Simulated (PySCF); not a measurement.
**¹⁹F chemical shifts**

- NMR shieldings at PBE0/pcSseg-1/GIAO
- GFN2-xTB structure
- code: PySCF 2.14.0 with density-fitted response routines
- rapidly exchanging positions averaged, non-relativistic Hamiltonian, one computed conformer, no solvent

Shieldings were converted by a linear fit to measured shifts: ¹⁹F: δ = 146.13 − 0.903σ +14.6 on sp3 carbon (rms 6.0 ppm, 223 shifts, 7.0 ppm with the 5 outliers that the fit left out vs CFCl3, solution or neat liquid). Occasional misses reach two or three times the rms, and more in compound classes unlike the fitted ones.

**Question.** Give the ¹⁹F shifts of `C[C@@H]1[SiH2]C[C@@H]1F`, `C/C([SiH3])=C/CF`.

**Answer.** 
```csv
compound,environment,δ (ppm)
C[C@@H]1[SiH2]C[C@@H]1F,fluorine on an sp3 carbon,-163.1
C/C([SiH3])=C/CF,fluorine on an sp3 carbon,-227.8
```

**Question.** Order these by ¹⁹F shift, lowest first.
A. C[SiH2]S[Si@@H]([SiH3])CF
B. FC(F)(F)C[SiH2]P
C. N#C[C@@]1(F)CCCC[SiH2]1
D. C[C@@H]1[SiH2]C[C@@H]1F
E. CSc1cccc(C(=O)F)c1
F. C/C([SiH3])=C\CF

**Answer.** A (-258.3 ppm, fluorine on an sp3 carbon), F (-228.5 ppm, fluorine on an sp3 carbon), C (-180.8 ppm, fluorine on an sp3 carbon), D (-163.1 ppm, fluorine on an sp3 carbon), B (-59.4 ppm, fluorine of a CF3 group), E (8.6 ppm, fluorine bonded to C).

Run times: 8 timed runs behind this (PBE0/pcSseg-1 NMR shielding; inputs of 13 to 19 atoms) needed 15 s to 2.3 min of wall time each (median 20 s), on one thread of various Arm Neoverse and Intel Xeon processors (where recorded). Some hosts were shared with other jobs, which can slow a run.
